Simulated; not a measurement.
Gas-phase electronic energies from the program, PBE0-D4/def2-TZVP geometries. CCSD(T)/CBS is the MP2 limit (def2-TZVPP, def2-QZVPP) plus CCSD(T) − MP2 in def2-TZVPP, frozen cores. DFT in def2-TZVPP. One conformer a species, not always the lowest. Close contacts that the SMILES don't draw, and that count in the energies: H···Al 1.92 Å in `B[S][Al]([F])[F]`.

Reaction (formal exchange of groups at the Al–C bond): `C=C[CH2][Al]([F])[F]` + `BSC=C` → `B[S][Al]([F])[F]` + `C=CCC=C`

```json
{"level": "LDA (SPW92)", "ΔE (kcal/mol)": "-21.4", "difference from CCSD(T)/CBS": "4.4"}
{"level": "revPBE-D4", "ΔE (kcal/mol)": "-21.5", "difference from CCSD(T)/CBS": "4.3"}
{"level": "r2SCAN-D4", "ΔE (kcal/mol)": "-22.6", "difference from CCSD(T)/CBS": "3.2"}
{"level": "PBE0-D4", "ΔE (kcal/mol)": "-23.1", "difference from CCSD(T)/CBS": "2.7"}
{"level": "r2SCANh-D4", "ΔE (kcal/mol)": "-23.1", "difference from CCSD(T)/CBS": "2.7"}
{"level": "r2SCAN0-D4", "ΔE (kcal/mol)": "-23.8", "difference from CCSD(T)/CBS": "2.0"}
{"level": "BHLYP-D4", "ΔE (kcal/mol)": "-24.0", "difference from CCSD(T)/CBS": "1.8"}
{"level": "ωB97X-V", "ΔE (kcal/mol)": "-23.9", "difference from CCSD(T)/CBS": "1.9"}
{"level": "B2PLYP", "ΔE (kcal/mol)": "-23.6", "difference from CCSD(T)/CBS": "2.2"}
{"level": "PBE0", "ΔE (kcal/mol)": "-23.2", "difference from CCSD(T)/CBS": "2.6"}
{"level": "r2SCANh", "ΔE (kcal/mol)": "-23.1", "difference from CCSD(T)/CBS": "2.7"}
{"level": "BHLYP", "ΔE (kcal/mol)": "-24.2", "difference from CCSD(T)/CBS": "1.6"}
{"level": "LC-ωPBE", "ΔE (kcal/mol)": "-24.4", "difference from CCSD(T)/CBS": "1.4"}
{"level": "MP2/def2-SVP", "ΔE (kcal/mol)": "-29.3", "difference from CCSD(T)/CBS": "-3.5"}
{"level": "CCSD/def2-TZVPP", "ΔE (kcal/mol)": "-25.8", "difference from CCSD(T)/CBS": "0.0"}
{"level": "MP2/def2-QZVPP", "ΔE (kcal/mol)": "-25.4", "difference from CCSD(T)/CBS": "0.4"}
{"level": "CCSD(T)/CBS", "ΔE (kcal/mol)": "-25.8", "difference from CCSD(T)/CBS": "0"}
```

Largest T1 diagnostic among the species: 0.015.

From PBE to PBE0 (25 % exact exchange), in def2-TZVPP and without D4, ΔE moves by −1.7 kcal/mol. At CCSD(T), def2-SVP lies −3.9 kcal/mol from the extrapolated value and def2-TZVPP +0.3 kcal/mol. Leaving LDA and LC-ωPBE aside and taking each functional with its dispersion term where it has one, the values, not all of them listed here, spread over 4.1 kcal/mol, from PBE-QIDH to BLYP-D4.

CCSD(T)/CBS has its own doubt, a few kJ/mol and more with outer-core shells, so smaller differences from it don't rank the levels.

Wall-clock times of runs on species here (7 to 13 atoms): revPBE-D4/def2-TZVPP single point (4 runs), 1.7 to 2.6 s each; PBE-D4/def2-TZVPP single point (4 runs), 2.3 to 3.1 s each; r2SCAN0-D4/def2-TZVPP single point (4 runs), 3.6 to 6.5 s each; CCSD(T)/def2-SVP single point (4 runs), 2.5 to 7 s each; MP2/def2-QZVPP single point (4 runs), 18 to 24 s each; PBE0-D4/def2-TZVP vibrational analysis (4 runs), 1.8 to 2.7 min each. They ran on 2 to 4 threads of various AMD EPYC, Arm Neoverse and Intel Xeon processors. The hosts were shared, so the times are rough. The program was a development build.
